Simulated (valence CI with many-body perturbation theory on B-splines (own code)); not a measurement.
# Rf⁹¹⁺: calculated level list

Calculated by configuration interaction combined with many-body perturbation theory (CI+MBPT): three valence electrons over a frozen Dirac-Fock core [Ne], radial functions for each j: 11 s, 11 p, 10 d, 8 f, 5 g, 2 h, with the one-electron correlation potential Σ1, the two-electron term Σ2, the three-electron term Σ3, Breit, model QED; selected CI, second order for the rest, scaled by the run's own slope (own B-spline code, finite nucleus).

The last digits are not significant, and no measured levels were compared; by estimate large intervals hold to a few tenths of a per cent, small ones and those within an open d or f shell to about a per cent.

Levels 91 to 135 of 168, with energies above the lowest level, (3s^2 3p1/2) J=1/2. "Leading %" is the weight of the configuration and term that name the level; weights of strongly mixed levels are sums over their largest components and can fall short. In the jj column 3d3/2^4 stands for four electrons in 3d with j = 3/2. Lifetimes count E1, E2, E3, M1 and M2 decay at the calculated energies, and are blank where another channel may lead or the interval is too uncertain; long ones can be off by a factor of two.

```csv
No.,Configuration,Term,J,E (eV),Leading %,g,Leading jj,Lifetime
91,3p²3d,²F,5/2,6948.5,29,1.122,3p3/2^2 3d3/2 (99 %),6.23 fs
92,3p²3d,²F,7/2,6949.5,41,1.076,3p3/2^2 3d3/2 (100 %),6.37 fs
93,3p²3d,⁴P,1/2,6950.5,52,1.777,3p3/2^2 3d3/2 (100 %),6.07 fs
94,3p²3d,²D,3/2,6982.8,71,0.814,3p3/2^2 3d3/2 (100 %),6.30 fs
95,3p3d²,⁴F°,3/2,7260.2,29,0.884,3p3/2 3d3/2^2 (100 %),6.69 fs
96,3p3d²,²G°,7/2,7270.6,35,1.006,3p3/2 3d3/2^2 (100 %),7.03 fs
97,3p3d²,⁴F°,5/2,7270.8,32,0.963,3p3/2 3d3/2^2 (100 %),6.87 fs
98,3p3d²,⁴D°,1/2,7272.5,70,0.225,3p3/2 3d3/2^2 (100 %),6.67 fs
99,3p²3d,²F,7/2,7308.9,50,1.225,3p3/2^2 3d5/2 (100 %),8.58 fs
100,3p²3d,⁴F,9/2,7309.4,66,1.229,3p3/2^2 3d5/2 (100 %),8.74 fs
101,3p3d²,²P°,3/2,7314.3,39,1.305,3p3/2 3d3/2^2 (99 %),6.74 fs
102,3s²4s,²S,1/2,7319.9,99,1.979,3s^2 4s (99 %),2.52 fs
103,3p²3d,²P,1/2,7329.3,64,1.057,3p3/2^2 3d5/2 (100 %),8.30 fs
104,3p²3d,²D,5/2,7357.3,73,1.184,3p3/2^2 3d5/2 (100 %),8.54 fs
105,3p²3d,²P,3/2,7369.8,46,1.189,3p3/2^2 3d5/2 (100 %),8.23 fs
106,3p²3d,²D,5/2,7375.4,52,1.188,3p3/2^2 3d5/2 (99 %),8.34 fs
107,3s²4p,²P°,1/2,7451.1,99,0.650,3s^2 4p1/2 (99 %),8.43 fs
108,3s3p4s,⁴P°,1/2,7573.9,84,2.332,3s 3p1/2 4s (99 %),2.89 fs
109,3s3p4s,⁴P°,3/2,7596.6,57,1.526,3s 3p1/2 4s (100 %),2.66 fs
110,3d³,²D,3/2,7610.5,44,0.750,3d3/2^3 (100 %),7.37 fs
111,3s3p4s,²P°,1/2,7617.2,95,0.714,3s 3p1/2 4s (100 %),3.02 fs
112,3p3d²,⁴G°,9/2,7624.0,60,1.148,3p3/2 3d3/2 3d5/2 (100 %),10.0 fs
113,3p3d²,⁴F°,7/2,7633.3,33,1.186,3p3/2 3d3/2 3d5/2 (100 %),9.74 fs
114,3p3d²,²H°,11/2,7650.1,74,1.109,3p3/2 3d3/2 3d5/2 (100 %),10.6 fs
115,3p3d²,⁴P°,5/2,7653.3,38,1.253,3p3/2 3d3/2 3d5/2 (100 %),9.61 fs
116,3p3d²,⁴D°,3/2,7654.0,45,1.062,3p3/2 3d3/2 3d5/2 (100 %),9.46 fs
117,3p3d²,⁴D°,5/2,7654.6,51,1.204,3p3/2 3d3/2 3d5/2 (100 %),9.64 fs
118,3p3d²,²S°,1/2,7654.7,41,1.571,3p3/2 3d3/2 3d5/2 (100 %),9.38 fs
119,3p3d²,²G°,7/2,7661.8,42,1.071,3p3/2 3d3/2 3d5/2 (100 %),9.94 fs
120,3p3d²,²G°,7/2,7680.1,39,1.099,3p3/2 3d3/2 3d5/2 (99 %),9.70 fs
121,3p3d²,²D°,5/2,7681.5,47,1.160,3p3/2 3d3/2 3d5/2 (99 %),9.52 fs
122,3p3d²,²G°,9/2,7687.0,70,1.061,3p3/2 3d3/2 3d5/2 (100 %),10.0 fs
123,3p3d²,²P°,3/2,7688.4,34,1.309,3p3/2 3d3/2 3d5/2 (100 %),9.31 fs
124,3s3p4p,⁴D,1/2,7694.7,71,0.279,3s 3p1/2 4p1/2 (100 %),4.44 fs
125,3p3d²,²D°,3/2,7703.0,55,1.047,3p3/2 3d3/2 3d5/2 (100 %),9.54 fs
126,3p3d²,²F°,5/2,7710.4,72,0.926,3p3/2 3d3/2 3d5/2 (100 %),9.55 fs
127,3p3d²,²P°,1/2,7717.1,73,0.660,3p3/2 3d3/2 3d5/2 (100 %),9.48 fs
128,3s3p4p,⁴D,3/2,7717.7,38,1.081,3s 3p1/2 4p1/2 (100 %),2.77 fs
129,3s3p4p,⁴P,1/2,7745.9,44,1.888,3s 3p1/2 4p1/2 (100 %),4.08 fs
130,3p²4s,⁴P,1/2,7920.1,45,1.978,3p1/2^2 4s (99 %),3.18 fs
131,3d³,⁴F,5/2,7985.0,77,1.044,3d3/2^2 3d5/2 (100 %),10.9 fs
132,3d³,⁴P,3/2,7995.1,38,1.126,3d3/2^2 3d5/2 (100 %),10.8 fs
133,3d³,²H,9/2,7995.9,51,0.999,3d3/2^2 3d5/2 (100 %),11.5 fs
134,3d³,²G,7/2,7999.7,51,1.008,3d3/2^2 3d5/2 (100 %),11.2 fs
135,3d³,⁴P,1/2,8004.2,55,1.736,3d3/2^2 3d5/2 (100 %),10.7 fs
```

Where two levels of one J and parity lie close, their mixing, g and order are uncertain.

The calculation behind this took 77 s on one thread of Arm Neoverse V1. The host was shared with other jobs, which can slow a run.
